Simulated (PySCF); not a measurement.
**Radial density of Cm⁷⁶⁺ (curium, charge +76)**

UHF, [Ar] 3d2, high-spin 3F determinant. All numbers are calculated (PySCF 2.14, scalar relativity by spin-free X2C-1e, in an uncontracted even-tempered set (16 s from 27 bohr⁻², ratio 2.5; 13 p from 35 bohr⁻², ratio 2.5; 7 d from 35 bohr⁻², ratio 2.5; 4 f from 120 bohr⁻², ratio 2.7; 3 g from 180 bohr⁻², ratio 2.7)).

| r (bohr) | 4πr²ρ (e/bohr) | 4πr²(ρα − ρβ) |
| --- | --- | --- |
| 0.0164 | 120.2 | 0.0749 |
| 0.0275 | 157.8 | 0.7400 |
| 0.0463 | 161.6 | 4.7392 |
| 0.0779 | 82.45 | 15.0620 |
| 0.131 | 91.10 | 14.9126 |
| 0.220 | 14.72 | 2.0557 |
| 0.371 | 0.1103 | 0.0182 |

Densities and radii are taken from the X2C orbitals without a picture-change correction, which distorts them close to the nucleus.

Spin-orbit coupling is strong in this species (close to jj coupling), so the high-spin LS determinant is a model state, not a physical level.
